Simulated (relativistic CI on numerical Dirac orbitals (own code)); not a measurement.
## One change at a time: Bk⁸⁶⁺

Base calculation: Dirac-Coulomb-Breit CI, orbitals from a KLI potential per configuration, model QED (radiative potential, 1s self-energy scaled to tabulated hydrogen-like ionisation energies), unscaled Slater integrals.

Configuration list (outside the closed core [Ne]): 3s, 3p, 3d, 4s, 4p, 4d, 4f, 5s, 5p, 5d, 5f, 5g, 6s, 6p, 6d, 7s, 7p. Levels of other configurations are missing.

Variants: (1) one mean potential for all configurations; (2) non-relativistic limit. Shifts of the energy above 3s 2S_1/2, in eV, for the lowest level and the first level of each name with at least 55 % of one term (blank where a level changes its place among those of its configuration and J or its character, or is not in the variant):

```
     Level     Base   Δ(1)      Δ(2)
 3s 2S_1/2     0.00   0.00      0.00
3p 2P°_1/2   250.82  +0.27    -73.34
3p 2P°_3/2  1662.99  +0.27  -1485.50
 3d 2D_3/2  1923.90  -0.16  -1505.71
 3d 2D_5/2  2216.37  -0.17  -1798.19
 4s 2S_1/2  6418.59  -0.67  -1072.66
4p 2P°_1/2  6520.69  -0.53  -1099.48
4p 2P°_3/2  7098.40  -0.54  -1677.19
 4d 2D_3/2  7197.07  -0.74  -1682.96
 4d 2D_5/2  7323.42  -0.73  -1809.32
4f 2F°_5/2  7371.40  -1.04  -1800.95
4f 2F°_7/2  7427.33  -1.03  -1856.88
 5s 2S_1/2  9246.97  -0.84  -1469.00
5p 2P°_1/2  9297.63  -0.74  -1481.19
```

At this charge energies of transitions that change n are usually good to better than 1 %, and those within a shell (Δn = 0) to a few per cent.

Ionisation energy from the two ground configurations alone: base 13909.2 eV. The NIST ASD value (theoretical) is 13910 eV.

Cost: 3 timed runs behind this took 0.28 to 0.99 s of wall time each, on one thread (processor not recorded).
